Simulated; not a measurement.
Consider the formal exchange of groups at a C–Al bond: `CO[CH2][AlH][CH3]` + `[CH3][ZnH]` → `C[CH2][ZnH]` + `CO[CH2][AlH2]`.

Isolated molecules relaxed with PBE0-D4/def2-TZVP; ΔE leaves out vibrations. CBS: MP2 limit from def2 TZ/QZ plus the TZ coupled-cluster correction, frozen cores. DFT in def2-TZVPP. Scalar relativity is left out up to krypton. Each species was taken in one conformer, which may not be the lowest.

| level | ΔE (kcal/mol) |
| --- | --- |
| BHLYP-D4 | 14.2 |
| revPBE | 14.4 |

(1) What does CCSD(T)/CBS give? (An estimate is asked.)

(2) What do rigid-rotor, harmonic-oscillator terms from PBE0-D4/def2-TZVP frequencies (298.15 K, 1 bar) make of the CCSD(T)/CBS value? (Estimate.)

Largest T1 diagnostic among the species: 0.014.

Answers

(1) Computed: +14.6 kcal/mol. The listed levels differ from it by -0.4, -0.2 kcal/mol.

(2) The program gave: ΔZPE = -0.1 kcal/mol, ΔH = +14.1 kcal/mol, ΔS = 2 J/(mol·K), ΔG = +14.0 kcal/mol.

Leaving LDA and LC-ωPBE aside and taking each functional with its dispersion term where it has one, the values, not all of them listed here, spread over 2.3 kcal/mol, from B97M-V to r2SCAN-D4. At CCSD(T), def2-SVP lies −4.4 kcal/mol from the extrapolated value and def2-TZVPP −0.3 kcal/mol. In def2-TZVPP, CCSD(T) changes the Hartree–Fock value by +2.8 kcal/mol (the triples alone add +0.4 kcal/mol) and MP2 changes it by +3.3 kcal/mol.

CCSD(T)/CBS has its own doubt, a few kJ/mol, so smaller differences from it don't rank the levels.

Wall-clock times of runs on species here (6 to 14 atoms): LC-wPBE/def2-TZVPP single point (4 runs), 0.9 to 3.8 s each; r2SCAN-D4/def2-TZVPP single point (4 runs), 1.9 to 7.5 s each; B97M-V/def2-TZVPP single point (4 runs), 3.1 to 15 s each; CCSD(T)/def2-TZVPP single point (2 runs), 4.5 to 7.8 min each. They ran on 2 to 4 threads of Arm Neoverse V1 or Arm Neoverse V2 (where recorded). Some hosts were shared, so the times are rough. The program was a development build.
